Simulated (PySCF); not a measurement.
PySCF input (CCSD(T)/cc-pVDZ):

```python
from pyscf import gto, scf, mp, cc as ccmod

mol = gto.M(
    atom='''
    Al    0.00000000    0.00000000    0.00000000
    O     0.00000000    0.00000000    1.64976943
    O    -0.00000000   -0.00000000   -1.64976943
    ''',
    basis='cc-pvdz',
    charge=0,
    spin=1,
    symmetry='D2h',
    verbose=4,
)

mf = scf.UHF(mol)
mf.conv_tol = 1e-10
mf.max_cycle = 100
mf.kernel()
mp2 = mp.MP2(mf, frozen=7).run()
cc = ccmod.CCSD(mf, frozen=7)
cc.max_cycle = 100
cc.kernel()
et = cc.ccsd_t()
print(f'E(CCSD(T)) = {cc.e_tot + et:.9f}')
```

Output:

```
PySCF version 2.14.0

[INPUT] verbose = 4
[INPUT] num. atoms = 3
[INPUT] num. electrons = 29
[INPUT] charge = 0
[INPUT] spin (= nelec alpha-beta = 2S) = 1
[INPUT] symmetry D2h subgroup None
[INPUT] Mole.unit = angstrom
[INPUT] Symbol           X                Y                Z      unit          X                Y                Z       unit  Magmom
[INPUT]  1 Al     0.000000000000   0.000000000000   0.000000000000 AA    0.000000000000   0.000000000000   0.000000000000 Bohr   0.0
[INPUT]  2 O      0.000000000000   0.000000000000   1.649769430000 AA    0.000000000000   0.000000000000   3.117612391380 Bohr   0.0
[INPUT]  3 O      0.000000000000   0.000000000000  -1.649769430000 AA    0.000000000000   0.000000000000  -3.117612391380 Bohr   0.0

nuclear repulsion = 76.9819880956335
point group symmetry = Dooh, use subgroup D2h
symmetry origin: [0. 0. 0.]
symmetry axis x: [1. 0. 0.]
symmetry axis y: [0. 1. 0.]
symmetry axis z: [0. 0. 1.]
num. orbitals of irrep Ag = 13
num. orbitals of irrep B1g = 2
num. orbitals of irrep B2g = 4
num. orbitals of irrep B3g = 4
num. orbitals of irrep Au = 1
num. orbitals of irrep B1u = 10
num. orbitals of irrep B2u = 6
num. orbitals of irrep B3u = 6
number of shells = 15
number of NR pGTOs = 93
number of NR cGTOs = 46
basis = cc-pvdz
ecp = {}

******** <class 'pyscf.scf.uhf_symm.SymAdaptedUHF'> ********
method = SymAdaptedUHF
initial guess = minao
damping factor = 0
level_shift factor = 0
DIIS = <class 'pyscf.scf.diis.CDIIS'>
diis_start_cycle = 1
diis_space = 8
diis_damp = 0
SCF conv_tol = 1e-10
SCF conv_tol_grad = None
SCF max_cycles = 100
direct_scf = True
direct_scf_tol = 1e-13
number electrons alpha = 15  beta = 14
Freeze 0 electrons in irreps []
    29 free electrons in irreps Ag B1g B2g B3g Au B1u B2u B3u
Set gradient conv threshold to 1e-05
init E= -391.277293853483
alpha HOMO (B3g) = -0.471863742413615  LUMO (Ag) = -0.106231196989804
beta  HOMO (B2g) = -0.471863742413615  LUMO (B3g) = -0.471863742413615

WARN: HOMO -0.471863742413615 >= LUMO -0.471863742413615

WARN: alpha-B2g HOMO -0.471863742413615 > system LUMO -0.471863742413615

WARN: alpha-B3g HOMO -0.471863742413615 > system LUMO -0.471863742413615

WARN: beta-B2g HOMO -0.471863742413615 > system LUMO -0.471863742413615

cycle= 1 E= -391.410026469653  delta_E= -0.133  |g|= 0.475  |ddm|= 1.21
alpha HOMO (B2g) = -0.417098844379829  LUMO (Ag) = 0.0143481234261471
beta  HOMO (B2u) = -0.242023852862739  LUMO (B3g) = -0.0249702918781799
  HOMO = -0.242023852863  LUMO = -0.0249702918782  gap/eV = 5.90633
cycle= 2 E= -391.490893320781  delta_E= -0.0809  |g|= 0.393  |ddm|= 0.651
alpha HOMO (B2g) = -0.518541210403211  LUMO (Ag) = 0.0134799907078667
beta  HOMO (B2u) = -0.304499634857623  LUMO (B3g) = -0.0878924453819495
  HOMO = -0.304499634858  LUMO = -0.0878924453819  gap/eV = 5.89418
cycle= 3 E= -391.556132751153  delta_E= -0.0652  |g|= 0.0627  |ddm|= 0.231
alpha HOMO (B2g) = -0.518480269993663  LUMO (Ag) = 0.0254120666033821
beta  HOMO (B2u) = -0.303142840015739  LUMO (B3g) = -0.052011619216534
  HOMO = -0.303142840016  LUMO = -0.0520116192165  gap/eV = 6.83363
cycle= 4 E= -391.566792488152  delta_E= -0.0107  |g|= 0.041  |ddm|= 0.119
alpha HOMO (B2g) = -0.532920413114538  LUMO (Ag) = 0.0272192188600053
beta  HOMO (B2u) = -0.303511547791946  LUMO (B3g) = -0.0220491568256062
  HOMO = -0.303511547792  LUMO = -0.0220491568256  gap/eV = 7.65898
cycle= 5 E= -391.573151491025  delta_E= -0.00636  |g|= 0.0169  |ddm|= 0.131
alpha HOMO (B2g) = -0.541626291687831  LUMO (Ag) = 0.0276145094891871
beta  HOMO (B2u) = -0.298543586050507  LUMO (B3g) = -0.00760780836777779
  HOMO = -0.298543586051  LUMO = -0.00760780836778  gap/eV = 7.91677
cycle= 6 E= -391.574254644023  delta_E= -0.0011  |g|= 0.00645  |ddm|= 0.0692
alpha HOMO (B2g) = -0.54456325829248  LUMO (Ag) = 0.0283931212842528
beta  HOMO (B2u) = -0.29923223713512  LUMO (B3g) = -0.00679367700485107
  HOMO = -0.299232237135  LUMO = -0.00679367700485  gap/eV = 7.95766
cycle= 7 E= -391.574369456486  delta_E= -0.000115  |g|= 0.00286  |ddm|= 0.018
alpha HOMO (B2g) = -0.545760437704218  LUMO (Ag) = 0.0287247221149727
beta  HOMO (B2u) = -0.299703902722361  LUMO (B3g) = -0.00679278234451831
  HOMO = -0.299703902722  LUMO = -0.00679278234452  gap/eV = 7.97052
cycle= 8 E= -391.574394049305  delta_E= -2.46e-05  |g|= 0.000647  |ddm|= 0.0115
alpha HOMO (B2g) = -0.545767091163496  LUMO (Ag) = 0.028691466863132
beta  HOMO (B2u) = -0.299690856694395  LUMO (B3g) = -0.00707225872625975
  HOMO = -0.299690856694  LUMO = -0.00707225872626  gap/eV = 7.96256
cycle= 9 E= -391.574394871157  delta_E= -8.22e-07  |g|= 0.000201  |ddm|= 0.00153
alpha HOMO (B2g) = -0.545802627823023  LUMO (Ag) = 0.0286942206182537
beta  HOMO (B2u) = -0.299758919733968  LUMO (B3g) = -0.00707508134900733
  HOMO = -0.299758919734  LUMO = -0.00707508134901  gap/eV = 7.96433
cycle= 10 E= -391.57439495548  delta_E= -8.43e-08  |g|= 5.36e-05  |ddm|= 0.000479
alpha HOMO (B2g) = -0.545798496388378  LUMO (Ag) = 0.0286812262509182
beta  HOMO (B2u) = -0.299731402106435  LUMO (B3g) = -0.00710603844107247
  HOMO = -0.299731402106  LUMO = -0.00710603844107  gap/eV = 7.96274
cycle= 11 E= -391.574394961929  delta_E= -6.45e-09  |g|= 2.28e-05  |ddm|= 0.000154
alpha HOMO (B2g) = -0.545815698888184  LUMO (Ag) = 0.0286862000478614
beta  HOMO (B2u) = -0.299747736604484  LUMO (B3g) = -0.00709922564139884
  HOMO = -0.299747736604  LUMO = -0.0070992256414  gap/eV = 7.96337
cycle= 12 E= -391.574394962842  delta_E= -9.12e-10  |g|= 8.95e-06  |ddm|= 5.92e-05
alpha HOMO (B2g) = -0.545816291782747  LUMO (Ag) = 0.0286857305261075
beta  HOMO (B2u) = -0.299743369576929  LUMO (B3g) = -0.00710162427509611
  HOMO = -0.299743369577  LUMO = -0.0071016242751  gap/eV = 7.96319
cycle= 13 E= -391.574394962982  delta_E= -1.4e-10  |g|= 1.94e-06  |ddm|= 2.2e-05
alpha HOMO (B2g) = -0.545817618823313  LUMO (Ag) = 0.028685879519081
beta  HOMO (B2u) = -0.2997428858579  LUMO (B3g) = -0.00710158970482014
  HOMO = -0.299742885858  LUMO = -0.00710158970482  gap/eV = 7.96318
cycle= 14 E= -391.574394962989  delta_E= -7.28e-12  |g|= 5.62e-07  |ddm|= 4.66e-06
alpha HOMO (B2g) = -0.545817505699516  LUMO (Ag) = 0.0286858325015897
beta  HOMO (B2u) = -0.299742824307724  LUMO (B3g) = -0.00710157842838996
  HOMO = -0.299742824308  LUMO = -0.00710157842839  gap/eV = 7.96317
Extra cycle  E= -391.574394962989  delta_E= 3.41e-13  |g|= 3.06e-07  |ddm|= 8.59e-07
converged SCF energy = -391.574394962989  <S^2> = 1.1614723  2S+1 = 2.376108

******** <class 'pyscf.mp.ump2.UMP2'> ********
nocc = (np.int64(8), np.int64(7)), nmo = (39, 39)
frozen orbitals 7
E(UMP2) = -391.950674750196  E_corr = -0.376279787206508
E(SCS-UMP2) = -391.934291949058  E_corr = -0.359896986068454
E_corr(same-spin) = -0.105737029130027
E_corr(oppo-spin) = -0.270542758076482

******** <class 'pyscf.cc.uccsd.UCCSD'> ********
CC2 = 0
CCSD nocc = (np.int64(8), np.int64(7)), nmo = (39, 39)
frozen orbitals 7
max_cycle = 100
direct = 0
conv_tol = 1e-07
conv_tol_normt = 1e-06
diis_space = 6
diis_start_cycle = 0
diis_start_energy_diff = 1e+09
Init t2, MP2 energy = -0.376279782193405
Init E_corr(UCCSD) = -0.376279782193513
cycle = 1  E_corr(UCCSD) = -0.376974169698327  dE = -0.000694387505  norm(t1,t2) = 0.166564
cycle = 2  E_corr(UCCSD) = -0.398087735275673  dE = -0.0211135656  norm(t1,t2) = 0.075323
cycle = 3  E_corr(UCCSD) = -0.4007248262047  dE = -0.00263709093  norm(t1,t2) = 0.0632569
cycle = 4  E_corr(UCCSD) = -0.418486844023372  dE = -0.0177620178  norm(t1,t2) = 0.0441516
cycle = 5  E_corr(UCCSD) = -0.416719934909432  dE = 0.00176690911  norm(t1,t2) = 0.0102231
cycle = 6  E_corr(UCCSD) = -0.416818721536016  dE = -9.87866266e-05  norm(t1,t2) = 0.00615363
cycle = 7  E_corr(UCCSD) = -0.417639307107392  dE = -0.000820585571  norm(t1,t2) = 0.00304873
cycle = 8  E_corr(UCCSD) = -0.417381715972476  dE = 0.000257591135  norm(t1,t2) = 0.00141701
cycle = 9  E_corr(UCCSD) = -0.417497951981906  dE = -0.000116236009  norm(t1,t2) = 0.000456733
cycle = 10  E_corr(UCCSD) = -0.417497389157501  dE = 5.62824405e-07  norm(t1,t2) = 0.000158559
cycle = 11  E_corr(UCCSD) = -0.41750303544726  dE = -5.64628976e-06  norm(t1,t2) = 7.62669e-05
cycle = 12  E_corr(UCCSD) = -0.417503152092177  dE = -1.16644917e-07  norm(t1,t2) = 3.29519e-05
cycle = 13  E_corr(UCCSD) = -0.417500951119393  dE = 2.20097278e-06  norm(t1,t2) = 1.5504e-05
cycle = 14  E_corr(UCCSD) = -0.417500934123836  dE = 1.69955569e-08  norm(t1,t2) = 5.67238e-06
cycle = 15  E_corr(UCCSD) = -0.417500799555512  dE = 1.34568325e-07  norm(t1,t2) = 2.60521e-06
cycle = 16  E_corr(UCCSD) = -0.41750086799002  dE = -6.8434508e-08  norm(t1,t2) = 1.3108e-06
cycle = 17  E_corr(UCCSD) = -0.417500878292013  dE = -1.03019931e-08  norm(t1,t2) = 7.1917e-07
UCCSD converged
E(UCCSD) = -391.9918958412811  E_corr = -0.4175008782920128
UCCSD(T) correction = -0.0155407246836515
E(CCSD(T)) = -392.007436566
```

It need not be the lowest isomer of its formula.

The determinant is spin-contaminated: <S^2> is 1.16 against 0.75 for a pure state.
